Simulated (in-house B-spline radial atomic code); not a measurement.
## PBEsol excitations of Rn⁸⁺

Method: PBEsol. Computed with a B-spline radial code for spherical atoms: linear response of the closed shell [Xe] 4f14 5d10 with the functional's adiabatic kernel; scalar-relativistic (spin-free one-electron X2C), finite nucleus, no spin-orbit coupling, no double excitations, S, P, D and F terms only; shells from n = 3 respond. Only terms of natural parity with L up to 3 were computed.

Spin-orbit coupling is strong here, so these LS terms don't match observed levels.

Command:
```bash
python run_td.py task.json out
```
Settings (radii: box in bohr, nucleus in fm):
```
Z                        86
electrons                78
configuration            [Xe] 4f14 5d10
hamiltonian              x2c
method                   pbesol
box_radius               11.59
rms_radius               5.6915
intervals                68
```

Time taken, with all properties: 3.1 s on 1 thread of AMD EPYC 9R14 (Zen 4) (shared host).

The lowest states, in the order of their Tamm-Dancoff energies; the method's threshold (minus the highest occupied level) is 146.44 eV. Labels give the largest channel, * marks a mixed state, and oscillator strengths are full-response dipole values. Semilocal kernels can invert the small singlet-triplet splittings of Rydberg terms. Energies in eV:

```json
{"state": "5d → 6s 3D", "full response": "34.12", "Tamm-Dancoff": "34.14", "oscillator strength": "-"}
{"state": "5d → 6s 1D", "full response": "?", "Tamm-Dancoff": "?", "oscillator strength": "-"}
{"state": "5d → 6p 3P", "full response": "54.58", "Tamm-Dancoff": "54.61", "oscillator strength": "-"}
{"state": "5d → 6p 3F", "full response": "54.88", "Tamm-Dancoff": "54.89", "oscillator strength": "-"}
{"state": "5d → 6p 1F", "full response": "55.49", "Tamm-Dancoff": "55.49", "oscillator strength": "-"}
{"state": "5d → 6p 1P", "full response": "56.72", "Tamm-Dancoff": "56.81", "oscillator strength": "1.21"}
{"state": "5d → 5f 3P", "full response": "70.48", "Tamm-Dancoff": "70.52", "oscillator strength": "-"}
{"state": "5d → 5f 3F", "full response": "71.51", "Tamm-Dancoff": "71.53", "oscillator strength": "-"}
{"state": "5d → 5f 1F", "full response": "73.62", "Tamm-Dancoff": "73.67", "oscillator strength": "-"}
{"state": "5d → 6d 3S", "full response": "79.09", "Tamm-Dancoff": "79.12", "oscillator strength": "-"}
{"state": "5d → 6d 3D", "full response": "79.98", "Tamm-Dancoff": "79.99", "oscillator strength": "-"}
{"state": "5d → 6d 1D", "full response": "?", "Tamm-Dancoff": "?", "oscillator strength": "-"}
{"state": "5d → 5f 1P", "full response": "83.64", "Tamm-Dancoff": "85.10", "oscillator strength": "8.15"}
{"state": "5d → 6d 1S", "full response": "84.92", "Tamm-Dancoff": "85.38", "oscillator strength": "-"}
{"state": "5d → 7s 3D", "full response": "87.49", "Tamm-Dancoff": "87.49", "oscillator strength": "-"}
{"state": "5d → 7s 1D", "full response": "87.74", "Tamm-Dancoff": "87.75", "oscillator strength": "-"}
{"state": "5d → 7p 3P", "full response": "95.97", "Tamm-Dancoff": "95.98", "oscillator strength": "-"}
{"state": "5d → 7p 3F", "full response": "96.08", "Tamm-Dancoff": "96.09", "oscillator strength": "-"}
{"state": "5d → 7p 1F", "full response": "96.27", "Tamm-Dancoff": "96.27", "oscillator strength": "-"}
{"state": "5d → 7p 1P", "full response": "96.65", "Tamm-Dancoff": "96.69", "oscillator strength": "0.424"}
{"state": "5d → 6f 3P", "full response": "103.28", "Tamm-Dancoff": "103.29", "oscillator strength": "-"}
{"state": "5d → 6f 3F", "full response": "103.56", "Tamm-Dancoff": "103.57", "oscillator strength": "-"}
```

Question: Where does 5d → 6s 1D lie?

Answer: At 35.34 eV in full response, 35.37 eV in Tamm-Dancoff.

Question: Where does 5d → 6d 1D lie?

Answer: At 80.53 eV in full response, 80.55 eV in Tamm-Dancoff.

Question: How large is the singlet-triplet splitting of 5d → 6s (D terms) in Tamm-Dancoff?

Answer: 1.23 eV, from the unrounded values.

Question: What polarisabilities and dispersion coefficient does the method give?

Answer: Dipole 1.529 bohr³, quadrupole 2.347 bohr⁵, C6 5.787 hartree·bohr⁶ for two such species.
